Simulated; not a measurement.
Reactions of CH7NOSi, SMILES `CN[SiH2]O`.

Isolated molecules relaxed with PBE0-D4/def2-TZVP; ΔE leaves out vibrations. CBS: MP2 limit from def2 TZ/QZ plus the TZ coupled-cluster correction, frozen cores. This one scheme is used for every species. DFT in def2-TZVPP. For Ge, Se outer-core shells are correlated without core-valence functions, which leaves a few kJ/mol of doubt a bond. Scalar relativity is left out up to krypton. One conformer a species, not always the lowest.

| reaction | CCSD(T)/CBS(def2) (kJ/mol) |
| --- | --- |
| `CN[SiH2]O` + `ClCC=[Se]` → `CN[SiH2]CCl` + `OC=[Se]` | 120 |
| `CN[SiH2]O` + `C=C[SiH2][GeH3]` → `C=C[SiH2][SiH2]O` + `C[NH][GeH3]` | 96 |
| `CN[SiH2]O` + `N[SiH](O)Cl` → `O[SiH2]N[SiH](O)Cl` + CH₃NH₂ | ? |
| `CN[SiH2]O` + `[F][Ge]([F])([F])[Cl]` → `CN[SiH2]Cl` + `[OH][Ge]([F])([F])[F]` | 14 |
| `CN[SiH2]O` → CH₃NH₂ + `O[SiH]` | 252 |
| `CN[SiH2]O` + `O[SiH](O)O` → `O[SiH2]O[SiH](O)O` + CH₃NH₂ | ? |
| `CN[SiH2]O` → `O[SiH3]` + `C=N` | 192 |

Problem. Fill in the missing values. (Best estimate.)

Solution. The calculation gave: `CN[SiH2]O` + `N[SiH](O)Cl` → `O[SiH2]N[SiH](O)Cl` + CH₃NH₂: -5.3 kJ/mol; `CN[SiH2]O` + `O[SiH](O)O` → `O[SiH2]O[SiH](O)O` + CH₃NH₂: -65.1 kJ/mol.

Largest T1 diagnostic: 0.017, for `OC=[Se]`.

Wall-clock times of runs on species here: CCSD(T)/def2-TZVPP single point (18 runs), 1 s to 5.7 min each. They ran on 2 to 4 threads of various AMD EPYC, Arm Neoverse and Intel Xeon processors (where recorded), plus one NVIDIA H100 GPU for 2 of the runs. Some shared hosts and GPUs; development build.
